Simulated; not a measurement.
Results of a calculation; reference values are marked as such.
Species: the americium ion Am40+. Configuration: [Kr] 4d10 4f9. Code: a radial shooting solver on a logarithmic mesh with Libxc functionals. Model: Dirac Kohn-Sham, PBE, spin-unpolarised, spherical densities, point nucleus; open shells fill j = l - 1/2 first.

Radial electron density D(r) = 4 pi r^2 rho(r):

```
   r/bohr * D(r) (the largest magnitude, 185, reaches the edge; | marks zero)
 0.001905 |                 *
 0.002461 |                      *
 0.003179 |                            *
 0.004107 |                                  *
 0.005305 |                                       *
 0.006853 |                                           *
 0.008852 |                                            *
  0.01143 |                                          *
  0.01477 |                                       *
  0.01908 |                                      *
  0.02465 |                                           *
  0.03209 |                                                   *
  0.04146 |                                                      *
  0.05355 |                                                 *
  0.06917 |                                            *
  0.08936 |                                               *
   0.1154 |                                                    *
   0.1491 |                                          *
   0.1926 |                              *
   0.2488 |                                *
   0.3214 |                              *
   0.4151 |               *
   0.5363 |   *
   0.6927 *
   0.8948 *
    1.156 *
```

D(r) has 4 maxima, at r = 0.00824, 0.0402, 0.113, 0.278 bohr, and minima at 0.0173, 0.0714, 0.207 bohr, inside which lie 2.10, 10.92, 30.38 electrons.

Cost: the calculation behind this took 0.13 s on one thread (processor not recorded).
